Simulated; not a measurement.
Reactions of C$_{2}$H$_{8}$B$_{2}$O, SMILES `CBCBO`.

Calculated with an electronic-structure code (gas phase, PBE0-D4/def2-TZVP geometries, no zero-point term in ΔE). CBS: MP2 limit from def2 TZ/QZ plus the TZ coupled-cluster correction, frozen cores. This one scheme is used for every species. def2 core potentials past Kr. For I, Te outer-core shells are correlated without core-valence functions, which leaves a few kJ/mol of doubt a bond. Each species was taken in one conformer, which may not be the lowest.

Order these by ΔE at CCSD(T)/CBS, lowest first. (Estimate.)
A. `CBCBO` + HCl → `OBCl` + `CBC`
B. `CBCBO` + `O[SiH2]I` → `CB[SiH](O)I` + `CBO`
C. `CBCBO` + `[F][AlH2]` → `C[BH][AlH][F]` + `CBO`
D. `CBCBO` + `O=C(O)O` → `CBOC(=O)O` + `CBO`
E. `CBCBO` + H₂Te → `OB[TeH]` + `CBC`
F. `CBCBO` + H₂ → `BC` + `CBO`

D (-102.0 kJ/mol), A (-79.0 kJ/mol), E (-33.4 kJ/mol), F (-0.8 kJ/mol), B (+23.6 kJ/mol), C (+49.0 kJ/mol).

Largest T1 diagnostic: 0.014, for `CBOC(=O)O`.

Wall times of runs on species here: PBE0-D4/def2-TZVP vibrational analysis (12 runs), 0.15 s to 1.7 min each. They ran on 2 to 4 threads of various AMD EPYC, Arm Neoverse and Intel Xeon processors (where recorded). Some shared hosts; development build.
